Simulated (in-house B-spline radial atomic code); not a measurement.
Inner levels of americium as electrons are removed. A shift is the extra binding of the orbital against the neutral atom ([Rn] 5f7 7s2). Computed with a B-spline radial code for spherical atoms: non-relativistic Hartree-Fock, average of the configuration, point nuclei.

This level leaves out relativity, spin-orbit splitting included, which matters for heavy ions.

| ion | configuration | shift of 4s (eV) | shift of 5s (eV) | shift of 4d (eV) | radius of 4s (bohr) | radius of 5s (bohr) | radius of 4d (bohr) | Σ<r²> (bohr²) |
| --- | --- | --- | --- | --- | --- | --- | --- | --- |
| Am20+ | [Xe] 4f14 5d7 | 424.24 | 394.63 | 424.34 | 0.34789 | 0.69044 | 0.3418 | 13.505 |
| Am21+ | [Xe] 4f14 5d6 | 459.55 | 424.75 | 459.51 | 0.3477 | 0.68673 | 0.34153 | 12.734 |
| Am22+ | [Xe] 4f14 5d5 | 495.44 | 455.25 | 495.26 | 0.34749 | 0.68303 | 0.34124 | 11.988 |
| Am23+ | [Xe] 4f14 5d4 | ? | ? | ? | ? | ? | ? | ? |
| Am24+ | [Xe] 4f14 5d3 | 568.9 | 517.38 | 568.45 | 0.34703 | 0.67572 | 0.34062 | 10.571 |
| Am25+ | [Xe] 4f14 5d2 | ? | ? | ? | ? | ? | ? | ? |
| Am26+ | [Xe] 4f14 5d1 | 644.56 | 580.97 | 643.84 | 0.34654 | 0.66851 | 0.33993 | 9.2435 |
| Am27+ | [Xe] 4f14 | 683.2 | 613.3 | 682.34 | 0.34627 | 0.66496 | 0.33957 | 8.6102 |
| Am28+ | [Kr] 4d10 4f14 5s2 5p5 | 723.24 | 644.37 | 722.62 | 0.346 | 0.66143 | 0.33913 | 8.0394 |

(1) Fill in the row of Am23+.

(2) Fill in the row of Am25+.

Answers

(1) shift of 4s (eV): 531.89; shift of 5s (eV): 486.13; shift of 4d (eV): 531.58; radius of 4s (bohr): 0.34727; radius of 5s (bohr): 0.67936; radius of 4d (bohr): 0.34094; Σ<r²> (bohr²): 11.268.

(2) shift of 4s (eV): 606.46; shift of 5s (eV): 548.99; shift of 4d (eV): 605.87; radius of 4s (bohr): 0.34679; radius of 5s (bohr): 0.6721; radius of 4d (bohr): 0.34028; Σ<r²> (bohr²): 9.897.

Timing: 10 timed runs behind this took 0.06 to 0.15 s of wall time each (median 0.11 s), on one thread (processor not recorded).
